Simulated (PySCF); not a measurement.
Computed spectra and the visible range. Vertical TDDFT excitations of isolated species (PySCF; the level stands beside each; core orbitals frozen in the response), one conformer each, no solvent. Relativistic effects are left out although some hold elements past zinc.

1. `CC[C@H]1CN[SiH2]C1`
2. `O=C[SiH2]S`
3. `[H][Cu]<-[N]#CC`
4. `C[C@@H]1CCC[C@H](C)C1`
5. `B[SiH2]n1cccc1`
6. `C=CCCN[SiH2][GeH3]`

**Question.** For which of them does the calculation put a singlet between 380 and 750 nm?

**Answer.** 5.

1. (CAM-B3LYP/def2-SVPD on a GFN2-xTB geometry) 211 nm (f 0.005); 196 nm (f 0.009); 175 nm (f 0.002); 170 nm (f 0.004); 168 nm (f 0.005).
2. (B3LYP/def2-SVPD on a PBE0-D3(BJ)/def2-SVP geometry) 362 nm (f 0.000); 296 nm (f 0.003); 215 nm (f 0.021); 207 nm (f 0.016); 202 nm (f 0.004). No computed singlet lies in the visible range (380 to 750 nm); the lowest, at 362 nm, stands 0.16 eV above its violet end (3.26 eV); a Tamm–Dancoff triplet lies at 449 nm, without intensity as long as spin–orbit coupling is left out.
3. (B3LYP/def2-SVPD on a PBE0-D3(BJ)/def2-SVP geometry) 345 nm (f 0.039 summed over 2 states); 290 nm (f 0.002); 283 nm (f 0.000 summed over 2 states); 277 nm (f 0.000 summed over 2 states); 276 nm (f 0.000). No computed singlet lies in the visible range (380 to 750 nm); the lowest, at 345 nm, stands 0.33 eV above its violet end (3.26 eV).
4. (CAM-B3LYP/def2-SVPD on a PBE0-D3(BJ)/def2-SVP geometry) 148 nm (f 0.011); 146 nm (f 0.047); 144 nm (f 0.001); 142 nm (f 0.003); 141 nm (f 0.001).
5. (PBE0/def2-SVPD on a PBE0-D3(BJ)/def2-SVP geometry) 467 nm (f 0.016); 384 nm (f 0.000); 270 nm (f 0.002); 230 nm (f 0.000); 228 nm (f 0.000). 2 computed singlets (S1 to S2) lie in the visible range (380 to 750 nm), the largest f among them at 467 nm, f = 0.016; light of that wavelength is blue, and its complementary colour is yellow; a Tamm–Dancoff triplet lies at 479 nm, without intensity as long as spin–orbit coupling is left out.
6. (wB97X-D/def2-SVPD on a PBE0-D3(BJ)/def2-SVP geometry) 212 nm (f 0.005); 191 nm (f 0.046); 184 nm (f 0.013); 180 nm (f 0.147); 174 nm (f 0.042).

Wall-clock times: TDDFT B3LYP/def2-SVPD (2 runs, 8 atoms), 12 to 32 s each; TDDFT PBE0/def2-SVPD (15 atoms), 2.2 min; TDDFT CAM-B3LYP/def2-SVPD (2 runs, 20 to 24 atoms), 47 s to 8 min each; TDDFT wB97X-D/def2-SVPD (20 atoms), 14 min. They ran on one thread of various Arm Neoverse and Intel Xeon processors (where recorded). Each time covers all that its run computed. Some hosts were shared, so the times are rough.
